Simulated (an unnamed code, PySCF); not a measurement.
Gas-phase reaction 2 R1 → P1 + P2, each structure at its B3LYP-D3(BJ)/def2-TZVP stationary point, reached from a drawn start (curvature not checked).
P1, Br4Ti (SMILES [Br][Ti]([Br])([Br])[Br]) (charge 0, multiplicity 1):
```xyz
5

Ti     0.000     0.000     0.000
Br     1.352     1.332     1.352
Br     1.339    -1.351    -1.347
Br    -1.334     1.358    -1.345
Br    -1.357    -1.340     1.339
```
R1, Br3Ti (SMILES [Br][Ti]([Br])[Br]) (charge 0, multiplicity 2):
```
atom    x (Å)    y (Å)    z (Å)
----  -------  -------  -------
Ti     0.0004  -0.0003  -0.0005
Br     2.3543  -0.0093  -0.0090
Br    -1.1684   2.0428  -0.0017
Br    -1.1862  -2.0332   0.0111
```
P2, Br2Ti (SMILES [Br][Ti][Br]) (charge 0, multiplicity 3):
```xyz
3

Ti     0.0000     0.0000    -0.0002
Br     2.4030    -0.0043     0.0109
Br    -2.4030     0.0043    -0.0107
```

P less R. No zero-point or thermal terms; singlets are restricted closed shells; open shells are unrestricted; no spin–orbit coupling. The spin states of the d-block species are the ones drawn and need not be the lowest.

Programs: unnamed code (Gaussian orbitals); PySCF for the D3/D4 terms. No computed number here is a measurement.

**Question.** One of these levels gives 20.11 kcal/mol for the reaction energy. Name it.
A) SVWN5/def2-TZVPP
B) BHLYP-D3(BJ)/def2-TZVPP
C) B3LYP-D4/def2-TZVPP
D) HF/def2-TZVPP

**Answer.** B, BHLYP-D3(BJ)/def2-TZVPP. The others give 35.90 (HF/def2-TZVPP), 9.16 (SVWN5/def2-TZVPP), 14.13 (B3LYP-D4/def2-TZVPP)

The unnamed code is a first-principles code.
